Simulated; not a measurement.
Consider the formal hydrolysis of the Al–C bond: `[OH][AlH]/[CH]=C/F` + H₂O → `[OH][AlH][OH]` + `C=CF`.

Gas-phase electronic energies from the program, PBE0-D4/def2-TZVP geometries. CBS: MP2 limit from def2 TZ/QZ plus the TZ coupled-cluster correction, frozen cores. This one scheme is used for every species. Functionals use def2-TZVPP. HSE06 is defined as in plane-wave codes. Each species was taken in one conformer, which may not be the lowest.

```
             level  ΔE (kJ/mol)  difference from CCSD(T)/CBS
           BLYP-D4       -114.9                         -2.0
         r2SCAN-D4       -113.6                         -0.7
          BHLYP-D4       -118.9                         -6.0
          PBE-QIDH       -111.7                          1.2
              BLYP       -120.7                         -7.8
             HSE06       -109.0                          3.9
             BHLYP       -123.4                        -10.5
           LC-ωPBE       -115.3                         -2.4
      MP2/def2-SVP       -117.1                         -4.2
     CCSD/def2-SVP       -118.5                         -5.6
SCS-MP2/def2-TZVPP       -117.8                         -4.9
     HF/def2-QZVPP       -126.5                        -13.6
SCS-MP2/def2-QZVPP       -117.5                         -4.6
      HF/CBS(def2)       -126.5                        -13.6
     MP2/CBS(def2)       -113.4                         -0.5
    CCSD/CBS(def2)       -115.5                         -2.6
       CCSD(T)/CBS       -112.9                            0
```

(1) What do rigid-rotor, harmonic-oscillator terms from PBE0-D4/def2-TZVP frequencies (298.15 K, 1 bar) make of the CCSD(T)/CBS value? (Best estimate.)

Largest T1 diagnostic among the species: 0.013.

Results:

(1) The program gave: ΔZPE = +3.5 kJ/mol, ΔH = -112.9 kJ/mol, ΔS = 4 J/(mol·K), ΔG = -114.1 kJ/mol.

At CCSD(T), def2-SVP lies −3.4 kJ/mol from the extrapolated value and def2-TZVPP −1.1 kJ/mol. Leaving LDA and LC-ωPBE aside and taking each functional with its dispersion term where it has one, the values, not all of them listed here, spread over 17.7 kJ/mol, from CAM-B3LYP-D4 to revPBE-D4. The D4 term adds +4.8 kJ/mol with B3LYP and +2.7 kJ/mol with PBE0; it sums over pairs of atoms, weighted by their polarisabilities, and B3LYP, whose exchange is more repulsive, gets the larger term.

B3LYP here is the variant with VWN-RPA as its local correlation; programs differ in this.

CCSD(T)/CBS has its own doubt, a few kJ/mol and more with outer-core shells, so smaller differences from it don't rank the levels.

Wall-clock times of runs on species here (3 to 9 atoms): CCSD(T)/def2-SVP single point (4 runs), 0.15 to 4.4 s each; PBE0-D4/def2-TZVPP single point (4 runs), 0.2 to 3.2 s each; CAM-B3LYP-D4/def2-TZVPP single point (4 runs), 0.25 to 3.7 s each; r2SCAN-D4/def2-TZVPP single point (4 runs), 0.45 to 5.5 s each; CCSD(T)/def2-TZVPP single point (4 runs), 0.3 s to 2.1 min each; PBE0-D4/def2-TZVP vibrational analysis (4 runs), 0.8 s to 2.4 min each. They ran on 2 to 4 threads of Arm Neoverse V2 or Intel Xeon 6975P-C (where recorded). Some hosts were shared, and the program was a development build.
